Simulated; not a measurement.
All-electron atom: Xe+ in [Kr] 4d9 5s2 5p5 6p1 (not the ground configuration).

Calculated with a radial shooting solver on a logarithmic mesh with Libxc functionals: scalar-relativistic Kohn-Sham, PBEsol, spin-polarised, spherical densities, finite nucleus; open shells are filled with parallel spins first (spin-orbit coupling, left out, can overturn this in heavy ions); Fermi nuclear charge, rms radius 4.7859 fm.

Energy parts (Ry):
| part | energy |
|---|---|
| total | -14881.86616 |
| kinetic | 15648.21383 |
| electron-nucleus | -35936.03663 |
| Hartree | 5770.83781 |
| exchange-correlation | -364.88117 |

Orbitals (lengths in bohr, moments of r in powers of bohr; <r^-3> diverges for s and p1/2):
| orbital | occ. | eigenvalue (Ry) | <r^4> | <r^-3> |
|---|---|---|---|---|
| 1s up | 1 | -2526.898 | 2.437e-06 | - |
| 1s down | 1 | -2526.894 | 2.437e-06 | - |
| 2s up | 1 | -394.9900 | 0.0004126 | - |
| 2s down | 1 | -394.9601 | 0.0004126 | - |
| 2p up | 3 | -354.6979 | 0.0002988 | 6165 |
| 2p down | 3 | -354.6726 | 0.0002988 | 6166 |
| 3s up | 1 | -82.30829 | 0.01751 | - |
| 3s down | 1 | -82.28950 | 0.01749 | - |
| 3p up | 3 | -69.29660 | 0.01835 | 1190 |
| 3p down | 3 | -69.27563 | 0.01833 | 1190 |
| 3d up | 5 | -49.99374 | 0.01581 | 164.1 |
| 3d down | 5 | -49.96516 | 0.01580 | 164.1 |
| 4s up | 1 | -16.31885 | 0.4817 | - |
| 4s down | 1 | -16.22965 | 0.4819 | - |
| 4p up | 3 | -12.16785 | 0.6476 | 242.8 |
| 4p down | 3 | -12.07898 | 0.6480 | 242.7 |
| 4d up | 5 | -6.09588 | 1.227 | 26.35 |
| 4d down | 4 | -6.00810 | 1.230 | 26.34 |
| 5s up | 1 | -2.71008 | 16.91 | - |
| 5s down | 1 | -2.63407 | 17.16 | - |
| 5p up | 3 | -1.72783 | 32.78 | 32.99 |
| 5p down | 2 | -1.65751 | 33.72 | 32.57 |
| 6p up | 1 | -0.41488 | 1596 | 3.831 |

The highest occupied level is 6p up at -5.645 eV. The spin density at the nucleus is -0.7212 e/bohr^3 (1s -0.3382, 2s -0.8835, 3s 0.0608, 4s -0.0494, 5s 0.4891). The density falls to 0.001 e/bohr^3 at r = 4.73 bohr. Summed over all electrons, <r^2> = 78.33 bohr^2, which gives a Langevin (diamagnetic) susceptibility term of -62 x 10^-6 cm^3/mol. Spin moment in Bohr magnetons: 3. The electron density at the nucleus is 2.803e+05 e/bohr^3 (large components only).

Run on one thread of a shared host, so times are rough (Arm Neoverse V2): 0.21 s of CPU time, 0.21 s wall, 15 iterations on 2360 mesh points.
